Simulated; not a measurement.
The gradient vanishes at this geometry of F2H3Si2.

```xyz
7

Si    -0.9849     0.0607     0.0049
F      1.9393    -1.4040     0.0317
F      2.0966     1.1312     0.2398
Si     1.3239    -0.0386    -0.5317
H     -1.4998     1.3556    -0.5077
H     -1.2252    -0.0445     1.4689
H     -1.6498    -1.0606    -0.7059
```
Charge 0, spin multiplicity 2.

**Question.** Is this stationary point a minimum or a saddle point for PBE0/def2-TZVP, unrestricted? Give the evidence from the Hessian.

**Answer.** Minimum. Modes (cm⁻¹): 89, 134, 186, 295, 394, 496, 508, 825, 877, 904, 931, 932, 2216, 2240, 2246. Another start of this set ends 11.48 kJ/mol lower at this level (F[SiH](F)[SiH2]; C1). At this point <S²> = 0.75.
